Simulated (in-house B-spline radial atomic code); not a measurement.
**Np⁴⁰⁺: [Kr] 4d10 4f7**

Method: Dirac-Hartree-Fock, average of configuration, Fermi nucleus of rms radius 5.74355 fm. Calculated with a radial B-spline atomic code at the basis-set limit.

Z_r = [3n² - l(l+1)]/(2<r>); Z_e = n√(-2ε); the last column is Slater's effective charge. Values are occupation-weighted means over j. An effective charge above Z reflects the relativistic contraction of the inner shells.

```
shell  electrons   ε (eV)  <r> (bohr)     Z_r    Z_e  Slater
   1s          2  -121120     0.01344  111.61  94.35   92.70
   2s          2   -24174     0.05558  107.95  84.30   88.85
   2p          6   -20653     0.05188   96.38  77.92   88.85
   3s          2  -7349.7      0.1442   93.65  69.73   81.75
   3p          6  -6342.5      0.1475   84.75  64.77   81.75
   3d         10  -5329.3      0.1356   77.43  59.37   71.85
   4s          2  -2955.8      0.3045   78.82  58.96   65.25
   4p          6  -2601.3      0.3213   71.57  55.31   65.25
   4d         10  -2206.3       0.328   64.02  50.94   53.85
   4f          7  -1848.5       0.309   58.26  46.62   44.90
```

The least bound orbital is 4f7/2 at -1842 eV, while the most diffuse is 4d5/2 (<r> = 0.3315 bohr against 0.3106 bohr): energy order and size order differ.

Spin-orbit splittings of the orbital energies (j = l + 1/2 above j = l - 1/2 when positive): 2p 4045 eV, 3p 952.5 eV, 3d 190.9 eV, 4p 276.4 eV, 4d 53.28 eV, 4f 14.85 eV.

For the 1s electron the small component carries 13.1 % of the norm, the zero-frequency Breit interaction raises the level by 529.6 eV, self-energy by 365.8 eV, and vacuum polarisation lowers it by 92.71 eV.

The density falls to 0.001 bohr⁻³ at 0.9798 bohr; Σ<r²> = 3.3512 bohr² gives, by the non-relativistic formula and without the paramagnetism of open shells, a Langevin diamagnetic susceptibility of -2.654×10⁻⁶ cm³/mol.

Cost: a run of the calculation behind this took 0.92 s of wall time on one thread (processor not recorded).
